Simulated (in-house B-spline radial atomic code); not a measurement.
# RPA and G0W0 on r2SCAN: the hassium ion Hs²⁺

Configuration [Rn] 5f14 6d5 7s1, highest spin, mean-field start r2SCAN. Computed with an all-electron radial atomic-structure program (B-spline basis): all electrons, scalar-relativistic (spin-free one-electron X2C), finite nucleus, each spin shell either full or empty, empty states to l = 9 with an (l + 1/2)⁻⁴ tail; G0W0 by contour deformation at full frequency.

Without the two-electron picture change, the correlation of inner shells comes somewhat too large for so heavy an element.

RPA overbinds a lone outer s electron by self-correlation, and G0W0 tends to as well.

Command:
```bash
python run_gw.py task.json out
```
Settings (radii: box in bohr, nucleus in fm):
```
Z                        108
electrons                106
configuration            [Rn] 5f14 6d5 7s1
hamiltonian              x2c
method                   r2scan
lmax                     9
rms_radius               5.96664
spin_polarised           True
box_radius               17.55
intervals                68
```

Cost of the run: 11 s on 1 thread of Arm Neoverse V2 (shared host).

Energies (hartree):

```csv
term,value
mean-field total,-42612.50433
Hartree-Fock functional on these orbitals,-42600.32446
direct second order,-11.595
second-order exchange,2.8046
SOSEX correction,2.6508
```

Q: What is the RPA correlation energy, and what remains with SOSEX?

A: RPA gives -10.2 hartree (-2.62 eV per electron); RPA + SOSEX gives -7.5489, and the second-order doubles -8.7903 hartree (no singles). RPA lacks exchange-type terms and so overcorrelates at short range.

Quasi-particle levels (eV):

| level | occupied | mean field | Σx - vxc | Σc | QP weight | G0W0 |
| --- | --- | --- | --- | --- | --- | --- |
| 6d up | yes | -24.791 | -5.13 | ? | ? | ? |
| 7s up | yes | -25.409 | -3.12 | -1.31 | 0.950 | -29.844 |
| 7s down | no | -19.472 | 4.64 | -2.85 | 0.947 | -17.678 |

G0W0 = mean field + (Σx - vxc) + Σc, with Σc (partial-wave tail included) taken at the quasi-particle energy. Only the outer levels were computed. Levels of low weight are left out.

Q: Where does G0W0 put 6d up?

A: At -30.13 eV, with Σc = -0.21 eV and a quasi-particle weight of 0.927. The tabulated removal energy is 29.3 ± 0.5 eV (NIST, semi-empirical); the calculation leaves out spin-orbit coupling, Breit and QED terms, and what these don't explain is the method's own error.
